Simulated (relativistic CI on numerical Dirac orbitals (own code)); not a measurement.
Sensitivity of the levels of Hs89+ to α and to the nuclear radius

These numbers are calculated, not measured: Dirac-Coulomb-Breit CI, orbitals from a KLI potential per configuration, derivatives by finite differences, unscaled Slater integrals, QED left out (own radial code, finite nucleus).

Configurations in the expansion (outside the closed core [Ne]): 3s2 3p6 3d, 3s2 3p5 3d2, 3s2 3p4 3d3, 3s 3p6 3d2, 3p6 3d3, 3s 3p5 3d3, 3s2 3p6 4s, 3s2 3p6 4p. Levels of other configurations are missing.

With x = (α/α₀)² − 1 an excitation energy changes as ω = ω₀ + qx; K = 2q/ω₀ is the relative enhancement. Terms are leading LS components, so labels can repeat. The field-shift factor is F = δν/δ⟨r²⟩ for the transition from the lowest level.

Lowest level 3s2 3p6 3d 2D_3/2.

| Level | ω₀ (cm⁻¹) | q (cm⁻¹) | F (GHz/fm²) |
| --- | --- | --- | --- |
| 3s2 3p5 3d2 4D°_3/2 | 3484264 | 424800 | 516 |
| 3s2 3p5 3d2 4D°_1/2 | 3555700 | 450600 | 525 |
| 3s2 3p5 3d2 4F°_5/2 | 3574340 | 411200 | 527 |
| 3s2 3p6 3d 2D_5/2 | 3575657 | 3.75e+06 | 741 |
| 3s2 3p5 3d2 2G°_7/2 | 3580807 | 385500 | 532 |
| 3s2 3p5 3d2 2P°_3/2 | 3932371 | 463400 | 546 |
| 3s2 3p5 3d2 4D°_5/2 | 6968635 | 4.153e+06 | 1260 |
| 3s2 3p5 3d2 4G°_9/2 | 7006911 | 4.11e+06 | 1300 |
| 3s2 3p5 3d2 4F°_7/2 | 7066019 | 4.135e+06 | 1290 |
| 3s2 3p5 3d2 4D°_3/2 | 7127462 | 4.162e+06 | 1260 |
| 3s2 3p5 3d2 2H°_11/2 | 7137092 | 4.08e+06 | 1310 |
| 3s2 3p5 3d2 4P°_5/2 | 7142488 | 4.145e+06 | 1270 |
| 3s2 3p4 3d3 2D_3/2 | 7143093 | 887600 | 1150 |
| 3s2 3p5 3d2 2G°_7/2 | 7165780 | 4.123e+06 | 1270 |
| 3s2 3p4 3d3 4P_1/2 | 7216512 | 919400 | 1150 |
| 3s2 3p4 3d3 2F_7/2 | 7235730 | 855000 | 1160 |
| 3s2 3p4 3d3 2F_5/2 | 7238691 | 874900 | 1140 |
| 3s2 3p5 3d2 2S°_1/2 | 7269449 | 4.169e+06 | 1250 |
| 3s2 3p5 3d2 2G°_7/2 | 7319657 | 4.142e+06 | 1270 |
| 3s2 3p5 3d2 4D°_5/2 | 7348288 | 4.166e+06 | 1280 |
| 3s2 3p5 3d2 2G°_9/2 | 7373503 | 4.124e+06 | 1280 |
| 3s2 3p5 3d2 4S°_3/2 | 7405317 | 4.188e+06 | 1270 |
| 3s2 3p4 3d3 2D_3/2 | 7521226 | 917200 | 1120 |

At this charge energies of transitions that change n are usually good to better than 1 %, and those within a shell (Δn = 0) to a few per cent.

(1) Which transition from the lowest level has the largest |K|?

Answers

(1) 3s2 3p6 3d 2D_5/2 at 3575657 cm⁻¹, K = 2.1.
